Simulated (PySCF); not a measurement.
Correlation energy of Pb (lead, neutral)

[Xe] 4f14 5d10 6s2 6p1 6d1, one real determinant (an excited configuration). All numbers are calculated (PySCF 2.14, a scalar-relativistic core potential, in aug-cc-pVTZ-PP with one added diffuse shell each of d, f type with ECP60MDF (6s5p5d3f, 67 functions)). Frozen: 5s2 5p6 5d10; 4 electrons correlated.

| level | correlation energy (mhartree) |
| --- | --- |
| CCSD | -41.77 |
| (T) | -1.04 |
| CCSD(T) | -42.81 |

Diagnostics: T1 = 0.045, D1 = 0.1261, largest double amplitude 0.085.

Problem. Is a single reference adequate?

Solution. Not fully. The real determinant used has ⟨L²⟩ near 8 against 12 for a pure F term, so it mixes terms. Spin-orbit coupling, absent here, splits the open shell strongly. The outer electron is Rydberg-like, and this basis confines it to a smaller radius and binds it less than a complete one would. T1 exceeds 0.03, a sign that the reference determinant is poor.

The reference is one real determinant that mixes LS terms of this configuration.
